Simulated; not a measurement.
# Nudged elastic band run: BClH₄SSi

input.yaml

```yaml
crystal:
  periodic: [false, false, false]
  atoms:
    - { symbol: B, position_ang: [0.283087, 1.701411, -0.393893] }
    - { symbol: S, position_ang: [-0.395351, 0.841543, 1.016462] }
    - { symbol: Si, position_ang: [-0.199169, -1.195511, 0.272133] }
    - { symbol: Cl, position_ang: [-0.899078, -2.481296, 1.739371] }
    - { symbol: H, position_ang: [0.677892, 1.108893, -1.366817] }
    - { symbol: H, position_ang: [0.327425, 2.900059, -0.326409] }
    - { symbol: H, position_ang: [-1.023138, -1.371869, -0.949437] }
    - { symbol: H, position_ang: [1.228323, -1.50322, 0.008591] }
basis:
  gaussian: { orbitals: def2-SVP }
hamiltonian:
  xc: b3lyp
neb:
  order_check: false
  images: 7
  f_tol: 0.05
  max_iterations: 26
  final_atoms:
    - { symbol: B, position_ang: [0.28366557, 1.70021176, -0.39417213] }
    - { symbol: S, position_ang: [-0.39866751, 0.84336342, 1.01685425] }
    - { symbol: Si, position_ang: [-0.20001624, -1.19421728, 0.27299386] }
    - { symbol: Cl, position_ang: [-0.89710611, -2.48320279, 1.73894372] }
    - { symbol: H, position_ang: [0.330322, 2.89896942, -0.32907812] }
    - { symbol: H, position_ang: [0.67848978, 1.10473291, -1.3651906] }
    - { symbol: H, position_ang: [-1.02416698, -1.37063317, -0.94815077] }
    - { symbol: H, position_ang: [1.22747048, -1.49921427, 0.00780078] }
  initial_path:
    images:
      - { positions_ang: [[0.283087, 1.701411, -0.393893], [-0.395351, 0.841543, 1.016462], [-0.199169, -1.195511, 0.272133], [-0.899078, -2.481296, 1.739371], [0.677892, 1.108893, -1.366817], [0.327425, 2.900059, -0.326409], [-1.023138, -1.371869, -0.949437], [1.228323, -1.50322, 0.008591]] }
      - { positions_ang: [[0.26395055, 1.71129481, -0.41036673], [-0.47970745, 0.83009163, 0.93193148], [-0.18910449, -1.21325987, 0.27955034], [-0.89798163, -2.44901075, 1.75510475], [0.45788985, 1.32044606, -1.40841585], [0.5566623, 2.70766341, -0.2691633], [-0.95638934, -1.4445371, -0.95343293], [1.24467121, -1.46267819, 0.07479324]] }
      - { positions_ang: [[0.2448141, 1.72117862, -0.42684046], [-0.56406389, 0.81864026, 0.84740095], [-0.17903998, -1.23100874, 0.28696769], [-0.89688527, -2.41672549, 1.77083849], [0.23788771, 1.53199912, -1.45001469], [0.78589959, 2.51526781, -0.2119176], [-0.88964069, -1.51720521, -0.95742886], [1.26101942, -1.42213637, 0.14099547]] }
      - { positions_ang: [[0.22567765, 1.73106243, -0.44331419], [-0.64842034, 0.80718889, 0.76287043], [-0.16897547, -1.24875761, 0.29438503], [-0.8957889, -2.38444024, 1.78657224], [0.01788556, 1.74355218, -1.49161354], [1.01513689, 2.32287222, -0.1546719], [-0.82289203, -1.58987331, -0.96142479], [1.27736763, -1.38159456, 0.20719771]] }
      - { positions_ang: [[0.2065412, 1.74094624, -0.45978792], [-0.73277678, 0.79573752, 0.6783399], [-0.15891096, -1.26650648, 0.30180238], [-0.89469254, -2.35215498, 1.80230599], [-0.20211659, 1.95510524, -1.53321238], [1.24437419, 2.13047663, -0.0974262], [-0.75614337, -1.66254142, -0.96542072], [1.29371584, -1.34105275, 0.27339995]] }
      - { positions_ang: [[0.2258223, 1.73076262, -0.44338397], [-0.64924946, 0.80764399, 0.76296849], [-0.16918728, -1.24843418, 0.29460025], [-0.89529593, -2.38491694, 1.78646542], [-0.06900694, 2.19107128, -1.23217882], [1.10290309, 1.8740407, -0.4143673], [-0.82314927, -1.58956435, -0.96110323], [1.2771545, -1.38059313, 0.20700016]] }
      - { positions_ang: [[0.24510339, 1.720579, -0.42698002], [-0.56572215, 0.81955047, 0.84759708], [-0.1794636, -1.23036188, 0.28739812], [-0.89589932, -2.41767889, 1.77062485], [0.06410271, 2.42703733, -0.93114525], [0.96143198, 1.61760477, -0.7313084], [-0.89015518, -1.51658729, -0.95678574], [1.26059316, -1.42013351, 0.14060037]] }
      - { positions_ang: [[0.26438448, 1.71039538, -0.41057608], [-0.48219483, 0.83145695, 0.93222566], [-0.18973992, -1.21228958, 0.28019599], [-0.89650272, -2.45044084, 1.75478429], [0.19721235, 2.66300337, -0.63011168], [0.81996088, 1.36116884, -1.0482495], [-0.95716108, -1.44361023, -0.95246826], [1.24403182, -1.45967389, 0.07420057]] }
      - { positions_ang: [[0.28366557, 1.70021176, -0.39417213], [-0.39866751, 0.84336342, 1.01685425], [-0.20001624, -1.19421728, 0.27299386], [-0.89710611, -2.48320279, 1.73894372], [0.330322, 2.89896942, -0.32907812], [0.67848978, 1.10473291, -1.3651906], [-1.02416698, -1.37063317, -0.94815077], [1.22747048, -1.49921427, 0.00780078]] }
```

Launched with:

```bash
$ dft run input.yaml --threads 1 --pin off --max-ram 2048MiB --backend cpu --events-out ev --progress --plain --runs-dir out
```

Output, in part (warnings, iteration lines, the closing report on the highest movable image, with atoms numbered from 0):

```
NEB end point (image 0): max|allowed force component| = 1.076e-2 eV/Å (the criterion of neb.relax_end_points is 1.000e-2)
NEB end point (image 8): max|allowed force component| = 1.983e-3 eV/Å (the criterion of neb.relax_end_points is 1.000e-2)
NEB iter   1: max|band force component| = 3.018e1 eV/Å  barrier→ = 7.6804 eV  barrier← = 7.6804 eV  Δτ_max = 0.1963 Å  (224 SCF iters)
NEB iter   2: max|band force component| = 1.557e1 eV/Å  barrier→ = 3.9700 eV  barrier← = 3.9700 eV  Δτ_max = 0.2000 Å  (199 SCF iters)
NEB iter   3: max|band force component| = 7.132e0 eV/Å  barrier→ = 1.9628 eV  barrier← = 1.9628 eV  Δτ_max = 0.1981 Å  (201 SCF iters)
NEB iter   4: max|band force component| = 3.567e0 eV/Å  barrier→ = 0.6772 eV  barrier← = 0.6772 eV  Δτ_max = 0.1849 Å  (200 SCF iters)
NEB iter   5: max|band force component| = 2.109e0 eV/Å  barrier→ = 0.6412 eV  barrier← = 0.6412 eV  Δτ_max = 0.1011 Å  (203 SCF iters)
NEB iter   6: max|band force component| = 1.280e0 eV/Å  barrier→ = 0.6575 eV  barrier← = 0.6575 eV  Δτ_max = 0.0755 Å  (202 SCF iters)
NEB iter   7: max|band force component| = 5.121e-1 eV/Å  barrier→ = 0.6695 eV  barrier← = 0.6695 eV  Δτ_max = 0.0509 Å  (203 SCF iters)
NEB iter   8: max|band force component| = 1.518e-1 eV/Å  barrier→ = 0.6662 eV  barrier← = 0.6662 eV  CI = image 4  Δτ_max = 0.1976 Å  (182 SCF iters)
NEB iter   9: max|band force component| = 1.985e-1 eV/Å  barrier→ = 0.6895 eV  barrier← = 0.6895 eV  CI = image 4  Δτ_max = 0.1009 Å  (197 SCF iters)
NEB iter  10: max|band force component| = 1.996e-1 eV/Å  barrier→ = 0.6892 eV  barrier← = 0.6892 eV  CI = image 4  Δτ_max = 0.0499 Å  (195 SCF iters)
NEB iter  11: max|band force component| = 2.506e-1 eV/Å  barrier→ = 0.6890 eV  barrier← = 0.6890 eV  CI = image 4  Δτ_max = 0.0250 Å  (196 SCF iters)
NEB iter  12: max|band force component| = 5.289e-2 eV/Å  barrier→ = 0.6890 eV  barrier← = 0.6890 eV  CI = image 4  Δτ_max = 0.0499 Å  (187 SCF iters)
NEB iter  13: max|band force component| = 3.790e-2 eV/Å  barrier→ = 0.6890 eV  barrier← = 0.6890 eV  CI = image 4  Δτ_max = 0.0000 Å  (352 SCF iters)
Total energy: -31969.70806368 eV, -1174.8651014937 hartree
Atom 0 at     0.217381     1.723261    -0.467586 Å, force    -0.000177     0.000934     0.001486 eV/Å
Atom 1 at    -0.772731     0.802332     0.789624 Å, force    -0.001717    -0.001604     0.000500 eV/Å
Atom 2 at    -0.162000    -1.204671     0.306790 Å, force    -0.000658     0.002857     0.000995 eV/Å
Atom 3 at    -0.947723    -2.420521     1.786317 Å, force     0.000044    -0.001721     0.001637 eV/Å
Atom 4 at    -0.257168     1.952515    -1.550088 Å, force    -0.000677    -0.001365    -0.002857 eV/Å
Atom 5 at     1.313489     2.126328    -0.176200 Å, force     0.003508     0.002610     0.000932 eV/Å
Atom 6 at    -0.709284    -1.646152    -1.001127 Å, force    -0.001398    -0.000925    -0.002041 eV/Å
Atom 7 at     1.318027    -1.333083     0.312270 Å, force     0.001074    -0.000787    -0.000653 eV/Å
Dipole moment:     0.184595     0.039824    -0.267528 e Å
```

It converged. A vibrational analysis at the climbing image gives one clearly imaginary mode, 472i cm⁻¹, and a faint second one (19i cm⁻¹) that may be numerical noise or a soft torsion: probably a first-order saddle point.

Final band (atoms are numbered from 1 in the order of the input):

| image | path coordinate (Å) | energy (eV) | dihedral H6–B1–S2–Si3 (°) |
| --- | --- | --- | --- |
| 0 | 0.00 | 0.00 | 180 |
| 1 | 0.77 | 0.04 | 170 |
| 2 | 1.53 | 0.06 | -161 |
| 3 | 2.29 | 0.41 | -128 |
| 4 | 3.05 | 0.69 | -92 |
| 5 | 3.72 | 0.46 | -59 |
| 6 | 4.40 | 0.12 | -27 |
| 7 | 5.08 | 0.00 | -2 |
| 8 | 5.75 | 0.00 | 0 |

The run took 12 min on 1 thread of AMD EPYC (Zen 3), on a shared host, peak memory 0.19 GiB.
